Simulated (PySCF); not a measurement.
In(H)(F)2(HOMe) (CH₅F₂InO), SMILES CO.[F][InH][F] (of its parts, which are bonded in the computed structure), neutral, multiplicity 1. The structure is a stationary point at PBE-D3(BJ)/def2-SVP. The structure was generated by enumeration; whether it is a known compound was not checked. The def2 effective core potentials stand for the cores of In; spin–orbit coupling is left out.

Calculation: PBE-D3(BJ)/def2-SVP run with PySCF.

Harmonic wavenumbers (cm⁻¹): 113, 118, 134, 153, 178, 234, 292, 390, 408, 529, 571, 900, 1016, 1104, 1144, 1345, 1410, 1416, 1442, 1827, 2968, 3070, 3088, 3253. Rotational constants (GHz): 3.315, 2.078, 1.664; symmetry number 1.

Task: Work out the zero-point energy and the ideal-gas rigid-rotor harmonic-oscillator thermochemistry at 298.15 K and 1 atm.

Result: ZPE = ½ Σ hcν = ½ × 27104 cm⁻¹ = 162.12 kJ/mol. H − E(el) = 186.27 kJ/mol. Entropy in J/(mol K): translation 173.91, rotation 116.02, vibration 87.70, total 377.64. G − E(el) = 73.67 kJ/mol. Cp = 117.30 J/(mol K). Modes under 150 cm⁻¹ make the vibrational entropy uncertain.
